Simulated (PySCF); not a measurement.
A GIAO shielding run with PySCF 2.14 (density fitting, non-relativistic, gas phase) on `CO[C@]1(F)[SiH2]OC(=O)[SiH2]1`, C$_{3}$H$_{7}$FO$_{3}$Si$_{2}$:

```
$ OMP_NUM_THREADS=1 python probes_run.py task.json out

{"job": {"kind": "nmr", "xc": "PBE0", "basis": "pcSseg-1"}, "charge": 0, "multiplicity": 1}
C     -2.334105    -0.455235    -0.829382
O     -1.043925    -0.997627    -0.622109
C     -0.255769    -0.325022     0.296844
F     -0.894388    -0.402909     1.568120
Si     0.158857     1.544793    -0.032087
O      1.781418     1.519202     0.203568
C      2.514379     0.404833     0.445576
O      3.695549     0.485690     0.623080
Si     1.455593    -1.214131     0.451665
H     -2.924675    -0.493961     0.089650
H     -2.271506     0.584199    -1.169323
H     -2.802567    -1.072059    -1.592756
H     -0.035704     1.907329    -1.429349
H     -0.407346     2.396606     0.999089
H      1.603946    -1.887992     1.734569
H      1.752645    -1.984772    -0.748564
```

Hardware: 1 thread of an Arm Neoverse V1, shared host. The job also computes population analyses, field gradients, ring-centre shieldings.

Question: How large is the calculation?

Answer: 86 electrons, 202 basis functions and 1097 auxiliary functions.

Question: How long does it take, and how much memory does it need?

Answer: 39 s of wall time, with 15 SCF cycles and 5 response iterations; peak memory 0.91 GiB. Times on a shared host scatter by some tens of per cent.
